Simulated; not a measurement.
A set of 12 reactions (ligand exchange), with CCSD(T)/CBS values in kJ/mol:

```tsv
reaction	ΔE
`NC[SiH2]F` + `N[SiH2][SiH3]` → `F[SiH2]N[SiH2][SiH3]` + CH₃NH₂	-89.3
`C[N](C)[Ga]([OH])[F]` + H–F → `[OH][Ga]([F])[F]` + `CNC`	-21.6
`[SiH3][SiH]1CO1` + `[AsH3]` → `[AsH2][SiH]1CO1` + SiH₄	-32.6
`C[SiH](N)O[SiH3]` + `C=C[SiH2]O` → `C=C[SiH2]O[SiH3]` + `C[SiH](N)O`	0.2
`[F][Ga]([F])[SH]` + H₂Se → `[F][Ga]([SH])[SeH]` + H–F	-33.6
`CN[BH][AlH2]` + `N[SiH2]O[SiH3]` → `[AlH2][NH][SiH2]O[SiH3]` + `BNC`	-142.2
`OCOB[SiH3]` + `C[SeH]` → `C[Se]B[SiH3]` + `OCO`	19.3
`[NH2][Mg][Br]` + H–F → `[F][Mg][Br]` + NH₃	-116.4
`[NH2][Al]([SH])[O][SiH3]` + HCl → `[NH2][Al]([SH])[Cl]` + `O[SiH3]`	-3.2
`F[Si](F)(F)O[Si](Cl)(Cl)Cl` + NH₃ → `N[Si](F)(F)F` + `O[Si](Cl)(Cl)Cl`	52.2
`[CH3][AlH][c]1ccccc1` + `OCS` → `[CH3][AlH][O]CS` + `c1ccccc1`	-159.1
`CNBS` + HBr → `CNBBr` + H₂S	-21.2
```

Gas-phase electronic energies from the program, PBE0-D4/def2-TZVP geometries. CCSD(T)/CBS adds triple-zeta CCSD(T) − MP2 to the extrapolated MP2 energy (def2 sets, frozen cores). This one scheme is used for every species. DFT in def2-TZVPP. B3LYP here is the variant with VWN-RPA as its local correlation; programs differ in this. For As, Br, Ga, Mg, Se outer-core shells are correlated without core-valence functions, which leaves a few kJ/mol of doubt a bond. Scalar relativity is left out up to krypton. Each species was taken in one conformer, which may not be the lowest. Close contacts that the SMILES don't draw, and that count in the energies: S···Al 2.56 Å in `[CH3][AlH][O]CS`.

(1) Give the mean, mean absolute and largest difference (level minus CCSD(T)/CBS, kJ/mol) for: PBE0-D4, B3LYP-D4, ωB97M-V, B2PLYP, PBE, PBE0, B3LYP, HF/def2-TZVPP, SCS-MP2/def2-TZVPP, CCSD/def2-TZVPP, CCSD(T)/def2-TZVPP, HF/def2-QZVPP, SCS-MP2/def2-QZVPP, HF/CBS(def2). (An estimate is asked.)

The largest T1 diagnostic in the set is 0.015, for `[SiH3][SiH]1CO1` (customary mark 0.02).

CCSD(T)/CBS is a level of theory with its own doubt, and the functionals carry their triple-zeta basis error, so these figures describe this set and don't rank the functionals.

## Answers

(1) Computed: 
| level | mean | mean absolute | largest |
| --- | --- | --- | --- |
| PBE0-D4 | 0.1 | 4.4 | 10.6 |
| B3LYP-D4 | 0.8 | 4.2 | -11.0 |
| ωB97M-V | -0.1 | 4.9 | -14.3 |
| B2PLYP | -0.7 | 4.7 | -18.0 |
| PBE | -0.2 | 8.7 | -17.7 |
| PBE0 | -0.6 | 6.5 | -16.1 |
| B3LYP | -0.2 | 6.6 | -23.7 |
| HF/def2-TZVPP | -0.9 | 9.7 | -36.0 |
| SCS-MP2/def2-TZVPP | -0.4 | 4.2 | 11.8 |
| CCSD/def2-TZVPP | 1.2 | 3.3 | -10.8 |
| CCSD(T)/def2-TZVPP | 1.1 | 2.6 | 8.6 |
| HF/def2-QZVPP | -0.8 | 11.2 | -38.2 |
| SCS-MP2/def2-QZVPP | -1.0 | 3.7 | 8.9 |
| HF/CBS(def2) | -0.8 | 11.4 | -38.5 |

Wall times of runs on species here (2 to 17 atoms): PBE0-D4/def2-TZVPP single point (45 runs), 0.15 to 7.5 s each on 2 to 4 threads, plus one NVIDIA H100 GPU for 4 of the runs; wB97M-V/def2-TZVPP single point (45 runs), 0.55 to 23 s each on 2 to 4 threads, plus one NVIDIA H100 GPU for 4 of the runs; MP2/def2-QZVPP single point (32 runs), 3.5 to 45 s each on 2 to 4 threads, plus one NVIDIA H100 GPU for 4 of the runs; PBE0-D4/def2-TZVP vibrational analysis (37 runs), 1.2 s to 4 min each on 2 to 4 threads, plus one NVIDIA H100 GPU for 2 of the runs. They ran on various AMD EPYC, Arm Neoverse and Intel Xeon processors (where recorded). Some hosts and some GPUs were shared with other jobs. The program was a development build.
